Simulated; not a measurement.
Task: These are the eigenvalues of the occupied orbitals of an atom or ion with whole-number occupations (eV). Calculated with a radial shooting solver on a logarithmic mesh with Libxc functionals: scalar-relativistic Kohn-Sham, r2SCAN, spin-polarised, spherical densities, finite nucleus; meta-GGA in the generalised Kohn-Sham scheme; Fermi nuclear charge, rms radius of each element as measured or else 0.836 A^(1/3) + 0.57 fm.

1s up: -100176.0
1s down: -100175.9
2s up: -21548.76
2s down: -21518.51
2p up: -18955.34
2p down: -18930.69
3s up: -8018.433
3s down: -7986.074
3p up: -7267.581
3p down: -7234.807
3d up: -6612.948
3d down: -6569.944

Which element is it, and in what charge state? The configuration may be excited. Open shells, if any, are filled with parallel spins first.

Result: Z = 85, astatine, charge +61: At61+ in [Ar] 3d6. The list shows which subshells hold electrons but not how many an open one holds; the 1s level, -3681.4 hartree, gives Z - s = 85.8 by -(Z - s)^2/2, which with screening and relativity narrows Z to a few neighbours, and the depths of the outer levels then fix element, charge and occupations together.

Run time: the run behind this took 0.11 s on one thread (processor not recorded).
